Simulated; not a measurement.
C14H12Zr⁺, that is ZrCp2(CCH)2 with one electron fewer. Total charge 1; doublet. Geometry PBE-D4/def2-SVP, that of the neutral singlet; atoms count from 1.

Cartesian coordinates in Å:
```
Zr 0.011 -0.163 0.022
C 0.461 1.997 1.239
C 1.604 1.175 1.454
C 1.202 0.060 2.252
C -0.188 0.191 2.526
C -0.652 1.383 1.889
H 0.441 2.939 0.678
H 2.615 1.354 1.068
H 1.848 -0.766 2.570
H -0.802 -0.510 3.100
H -1.682 1.760 1.906
C -1.126 1.420 -1.551
C -1.728 0.154 -1.799
C -0.731 -0.707 -2.347
C 0.481 0.032 -2.464
C 0.245 1.344 -1.960
H -1.630 2.302 -1.139
H -2.764 -0.124 -1.579
H -0.868 -1.764 -2.605
H 1.433 -0.352 -2.846
H 0.980 2.157 -1.918
C 1.776 -1.467 -0.282
C 2.718 -2.262 -0.423
H 3.536 -2.962 -0.545
C -1.587 -1.577 0.620
C -2.430 -2.431 0.931
H -3.163 -3.182 1.203
```

In the def2 sets Zr takes a core potential; there is no spin–orbit coupling.

(1) Estimate the Mulliken populations from the PBE0/def2-SVP orbitals of the program.

(2) Where does the spin sit?

(3) And the Mayer bond orders between heavy atoms (over 0.3)?

Answers

(1) 
```json
{"atom": "Zr1", "charge (e)": "0.59", "spin (α − β)": "-0.03", "d electrons": "2.26"}
{"atom": "C2", "charge (e)": "-0.07", "spin (α − β)": "0.13", "d electrons": "–"}
{"atom": "C3", "charge (e)": "-0.05", "spin (α − β)": "-0.05", "d electrons": "–"}
{"atom": "C4", "charge (e)": "0.00", "spin (α − β)": "0.15", "d electrons": "–"}
{"atom": "C5", "charge (e)": "-0.01", "spin (α − β)": "0.08", "d electrons": "–"}
{"atom": "C6", "charge (e)": "-0.08", "spin (α − β)": "-0.02", "d electrons": "–"}
{"atom": "H7", "charge (e)": "0.10", "spin (α − β)": "-0.01", "d electrons": "–"}
{"atom": "H8", "charge (e)": "0.11", "spin (α − β)": "0.00", "d electrons": "–"}
{"atom": "H9", "charge (e)": "0.12", "spin (α − β)": "-0.01", "d electrons": "–"}
{"atom": "H10", "charge (e)": "0.12", "spin (α − β)": "0.00", "d electrons": "–"}
{"atom": "H11", "charge (e)": "0.11", "spin (α − β)": "0.00", "d electrons": "–"}
{"atom": "C12", "charge (e)": "-0.09", "spin (α − β)": "0.09", "d electrons": "–"}
{"atom": "C13", "charge (e)": "-0.02", "spin (α − β)": "-0.05", "d electrons": "–"}
{"atom": "C14", "charge (e)": "0.02", "spin (α − β)": "0.22", "d electrons": "–"}
{"atom": "C15", "charge (e)": "-0.01", "spin (α − β)": "-0.02", "d electrons": "–"}
{"atom": "C16", "charge (e)": "-0.10", "spin (α − β)": "0.05", "d electrons": "–"}
{"atom": "H17", "charge (e)": "0.11", "spin (α − β)": "0.00", "d electrons": "–"}
{"atom": "H18", "charge (e)": "0.11", "spin (α − β)": "0.00", "d electrons": "–"}
{"atom": "H19", "charge (e)": "0.12", "spin (α − β)": "-0.01", "d electrons": "–"}
{"atom": "H20", "charge (e)": "0.11", "spin (α − β)": "0.00", "d electrons": "–"}
{"atom": "H21", "charge (e)": "0.11", "spin (α − β)": "0.00", "d electrons": "–"}
{"atom": "C22", "charge (e)": "-0.06", "spin (α − β)": "0.03", "d electrons": "–"}
{"atom": "C23", "charge (e)": "-0.20", "spin (α − β)": "0.22", "d electrons": "–"}
{"atom": "H24", "charge (e)": "0.10", "spin (α − β)": "-0.01", "d electrons": "–"}
{"atom": "C25", "charge (e)": "-0.06", "spin (α − β)": "0.03", "d electrons": "–"}
{"atom": "C26", "charge (e)": "-0.20", "spin (α − β)": "0.22", "d electrons": "–"}
{"atom": "H27", "charge (e)": "0.10", "spin (α − β)": "-0.01", "d electrons": "–"}
```
Mulliken values depend strongly on the basis.

(2) Summed by element: Zr -0.03, C 1.08, H -0.05, of 1 unpaired in all. Largest on single atoms: C26 0.22, C14 0.22, C23 0.22.

(3) Zr1–C2 0.31 (2.52 Å); Zr1–C3 0.33 (2.53 Å); Zr1–C4 0.31 (2.54 Å); Zr1–C5 0.32 (2.54 Å); Zr1–C6 0.34 (2.51 Å); Zr1–C12 0.33 (2.51 Å); Zr1–C13 0.33 (2.54 Å); Zr1–C15 0.33 (2.54 Å); Zr1–C16 0.33 (2.50 Å); Zr1–C22 0.85 (2.22 Å); Zr1–C25 0.85 (2.22 Å); C2–C3 1.18 (1.42 Å); C2–C6 1.14 (1.43 Å); C3–C4 1.20 (1.43 Å); C4–C5 1.12 (1.42 Å); C5–C6 1.23 (1.43 Å); C12–C13 1.23 (1.42 Å); C12–C16 1.10 (1.43 Å); C13–C14 1.16 (1.43 Å); C14–C15 1.14 (1.42 Å); C15–C16 1.24 (1.43 Å); C22–C23 2.41 (1.24 Å); C25–C26 2.41 (1.24 Å).
